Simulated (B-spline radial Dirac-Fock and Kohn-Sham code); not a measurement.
Core-level shifts of polonium with charge state

Level of theory: multi-electron Dirac-Fock with separately optimised hole states, Breit and Lamb-shift corrections added in first order; a B-spline atomic structure program. Each ion is free and in its tabulated ground configuration. No correlation.

Reference: Po⁷⁸⁺, [He] 2s2 2p2, with 1s 102754.4 eV. Shifts from it, in eV (a dash: the subshell is empty, belongs to an open shell averaged over j, or its hole state is left out as unreliable):

```
  ion  configuration       1s
Po⁷⁹⁺   [He] 2s2 2p1   +594.6
Po⁸⁰⁺       [He] 2s2  +1194.9
Po⁸²⁺            1s2  +2302.8
Po⁸³⁺            1s1        ?
```

Task: Give the missing shifts for Po⁸³⁺.

Result: 1s +4227.5 (eV).

Values without a named source are computed, but for edge energies of neutral atoms, which are taken from tables.
